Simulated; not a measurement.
# Which is lower?

The two ends of one reaction step of C2H4FI, closed shell (PBE0-D4/def2-TZVP).

A:

```xyz
8
angstrom
I -3.0069 1.1830 0.3730
C 0.6059 -0.8564 -0.3505
H 0.4780 -1.1125 -1.3966
F 0.4183 -1.9038 0.4501
C 0.9040 0.3418 0.1155
H 1.0535 1.1564 -0.5796
H 1.0252 0.5225 1.1760
H -1.4780 0.6690 0.2121
```

B:

```
8
angstrom
I -2.2914 -0.1124 -0.7201
C -0.2467 -0.6055 -0.2041
H 0.1478 -1.0713 -1.1067
F -0.2625 -1.5381 0.7869
C 0.5150 0.6088 0.2299
H 0.5481 1.3437 -0.5743
H 1.5374 0.3118 0.4822
H 0.0521 1.0630 1.1062
```

Program: an electronic-structure code. Basis: def2-TZVPP. Cores are frozen in the correlated methods. Filled d shells of the heavier atoms are correlated. Core potentials replace the inner electrons of the atoms past krypton. The def2 sets are not built for correlating such inner shells, so the correlated values are less sure here. B3LYP uses VWN-RPA correlation.

**Question.** Which structure is lower at CCSD(T), and by how much? (Judge from chemistry; the value comes from the calculation.)

**Answer.** Computed: B, by 21.11 kcal/mol (electronic energy, against the other). By their contacts, A is a complex of C₂H₃F (C=CF) + HI and B is C₂H₄FI (CC(F)I).

All methods give the same order:

```csv
method,E(B) − E(A) (kcal/mol)
SPW92,-26.38
PBE-D4,-22.20
BLYP-D4,-18.35
r2SCAN-D4,-23.00
B97M-V,-21.12
PBE0-D4,-23.84
B3LYP-D4,-19.98
r2SCAN0-D4,-24.06
BHLYP-D4,-21.74
CAM-B3LYP-D4,-20.75
wB97X-V,-23.56
wB97M-V,-21.77
B2PLYP,-20.45
PBE-QIDH,-24.96
RPA on PBE,-21.13
HF,-17.38
MP2,-23.79
CCSD,-20.78
CCSD(T),-21.11
```

T1 diagnostic: at most 0.010.

For scale, one of the runs: CCSD(T)/def2-TZVPP, 199 basis functions (an equivalent command: `dft run in.yaml --threads 4`). The run took 85 s on 4 CPU threads (shared host), with 2.9 GiB of host memory at its peak.
